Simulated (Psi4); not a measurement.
diphosphane (H4P2), singlet, geometry from GFN2-xTB.

Psi4 was given this input:
```
memory 2 GB

molecule {
0 1
P    -0.96539623   -0.47513455   -0.03279552
P     0.96539623    0.47513455    0.03279552
H    -1.49020664    0.30760915    0.99617880
H    -1.46238425    0.38946218   -1.00869367
H     1.46238425   -0.38946218    1.00869367
H     1.49020664   -0.30760915   -0.99617880
}

set {
  basis sto-3g
}

energy('svwn')
print_variables()
```

**Question.** Predict the total energy from SVWN/STO-3G in Psi4 1.11.

**Answer.** -1350.823418 Ry

**Question.** Give the number of basis functions at the level SVWN/STO-3G.

**Answer.** 22

**Question.** Estimate the nuclear repulsion energy that SVWN/STO-3G returns for this input.

**Answer.** 91.2376 Eh

**Question.** What is the computed dipole moment (SVWN/STO-3G)?

**Answer.** 0.00 D
